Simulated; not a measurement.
Consider the formal exchange of groups at the Si–H bond: `B1O[SiH2]1` + `BC#CN` → `B[SiH]1BO1` + `C#CN`.

Gas-phase electronic energies from the program, PBE0-D4/def2-TZVP geometries. CCSD(T)/CBS is the MP2 limit (def2-TZVPP, def2-QZVPP) plus CCSD(T) − MP2 in def2-TZVPP, frozen cores. This one scheme is used for every species. Functionals use def2-TZVPP. HSE06 is defined as in plane-wave codes. One conformer a species, not always the lowest.

```csv
level,ΔE (eV)
r2SCAN0-D4,1.04
HSE06-D4,1.00
BLYP,1.05
CCSD/def2-TZVPP,0.93
```

(1) What does CCSD(T)/CBS give? (Estimate.)

Largest T1 diagnostic among the species: 0.021, so the coupled-cluster value is less sure than usual.

## Answers

(1) The program gave: +0.90 eV. The listed levels differ from it by 0.14, 0.10, 0.15, 0.03 eV.

In def2-TZVPP, CCSD(T) changes the Hartree–Fock value by −0.16 eV (the triples alone add −0.01 eV) and MP2 changes it by −0.10 eV. At CCSD(T), def2-SVP lies +0.06 eV from the extrapolated value and def2-TZVPP +0.01 eV.

CCSD(T)/CBS has its own doubt, a few kJ/mol and more with outer-core shells, so smaller differences from it don't rank the levels.

Wall-clock times of runs on species here (6 atoms): HSE06-D4/def2-TZVPP single point, 0.6 s; CCSD(T)/def2-QZVPP single point, 2.9 min. They ran on 2 threads (processor not recorded). The program was a development build.
